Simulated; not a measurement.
Rh2(CO)8 unbridged (Rh2C8O8). The state is a singlet with charge 0. Geometry PBE-D4/def2-SVP, basis def2-TZVP.

```
run  HOMO (eV)  LUMO (eV)
  A      -6.12      -3.48
  B      -6.87      -2.60
  C      -6.28      -3.48
  D      -5.94      -3.38
```

In the def2 sets Rh takes a core potential; there is no spin–orbit coupling. Single mean-field runs in def2-TZVP are fitted with def2-universal-jkfit. Another isomer (singlet) lies 0.05 eV lower at PBE0-D4/def2-TZVP; other spin states weren't run for this one.

Problem. The runs used BLYP, PBE, PBE0, r2SCAN. Estimate which is which.

Solution. A PBE (0 % exact exchange); B PBE0 (25 % exact exchange); C r2SCAN (0 % exact exchange); D BLYP (0 % exact exchange). Exact exchange lowers occupied and raises empty levels; among semilocal functionals meta-GGAs tend to open the gap a little, and such runs are hard to tell apart. The gap grows from 2.56 eV (BLYP) to 4.27 eV (PBE0).

Cost: 4 timed runs behind this (inputs of 18 atoms) needed 17 to 25 s of wall time each, on one NVIDIA H100 GPU, with 2 threads of AMD EPYC 7R13. The hosts and some GPUs were shared with other jobs. The program was a development build.
